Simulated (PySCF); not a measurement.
Al(H)(F)2(AsH3) (AlAsF2H4), SMILES [AsH3].[F][AlH][F] (of its parts, which are bonded in the computed structure), neutral, multiplicity 1.

Geometry: B3LYP-D3(BJ)/def2-SVP. The structure was generated by enumeration; whether it is a known compound was not checked.

Level of theory: TDA-M06-2X/def2-SVPD run with PySCF.

Vertical excitations. Gas-phase values at a fixed geometry. State labels are in the subgroup Cs.

Computed excitation energies, oscillator strengths and character:
| state | symmetry | energy (eV) | λ (nm) | f | main pairs |
|---|---|---|---|---|---|
| S1 | A' | 7.10 | 175 | 0.085 | HOMO→LUMO 82 % |
| S2 | A" | 7.33 | 169 | 0.011 | HOMO→LUMO+2 91 % |
| S3 | A' | 7.63 | 163 | 0.240 | HOMO→LUMO+1 72 % |
| S4 | A' | 8.23 | 151 | 0.248 | HOMO→LUMO+3 70 % |
| S5 | A" | 8.53 | 145 | 0.098 | HOMO→LUMO+4 62 %, HOMO−1→LUMO+2 31 % |
| S6 | A' | 8.55 | 145 | 0.103 | HOMO−1→LUMO 56 %, HOMO→LUMO+5 20 %, HOMO→LUMO+3 9 % |
| S7 | A' | 9.03 | 137 | 0.112 | HOMO−1→LUMO+1 48 %, HOMO→LUMO+5 32 % |
| S8 | A" | 9.05 | 137 | 0.006 | HOMO−1→LUMO+2 58 %, HOMO→LUMO+4 33 % |
| S9 | A' | 9.12 | 136 | 0.154 | HOMO→LUMO+5 37 %, HOMO−1→LUMO+1 23 %, HOMO−1→LUMO 22 %, HOMO→LUMO+1 6 % |
| S10 | A" | 9.53 | 130 | 0.000 | HOMO−4→LUMO+2 36 %, HOMO−3→LUMO 20 %, HOMO−5→LUMO 16 %, HOMO−2→LUMO 8 % |
| T1 | A' | 6.25 | 198 | 0 | HOMO→LUMO 70 % |
| T2 | A" | 6.42 | 193 | 0 | HOMO→LUMO+2 75 %, HOMO−1→LUMO+2 19 % |
| T3 | A' | 7.11 | 174 | 0 | HOMO→LUMO+1 42 %, HOMO→LUMO+3 17 %, HOMO→LUMO 17 %, HOMO−1→LUMO+1 9 % |
| T4 | A' | 7.40 | 167 | 0 | HOMO−1→LUMO 26 %, HOMO→LUMO+1 22 %, HOMO→LUMO+5 15 %, HOMO→LUMO+3 14 % |
Triplets are in the Tamm–Dancoff approximation.
